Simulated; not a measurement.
A structure relaxed at PBE0-D4/def2-TZVP, charge 0, multiplicity 1:

Cartesian coordinates in Å:
```
F 1.0996 1.7229 0.1400
C 0.3472 0.6500 0.1144
C 0.2563 -0.4965 -0.5619
B -0.7381 -0.2365 0.5150
H 0.7123 -1.0697 -1.3563
H -1.6774 -0.5702 1.1488
```

(1) Give its formula and SMILES.

(2) Point group (tolerance 0.08 Å, 0.16 Å for H)?

(3) Summarise the bond lengths by kind.

Results:

(1) C2H2BF, `FC1=CB1`.

(2) Cs.

(3) 1 × C–F 1.311 Å; 1 × C–C 1.334 Å; 2 × B–C 1.457 to 1.489 Å; 1 × C–H 1.081 Å; 1 × B–H 1.181 Å.

All numbers were calculated with an electronic-structure code.

Wall time of a run on this molecule: PBE0-D4/def2-TZVP vibrational analysis, 20 s. It ran on 2 threads of AMD EPYC 9R45. Shared host; development build.
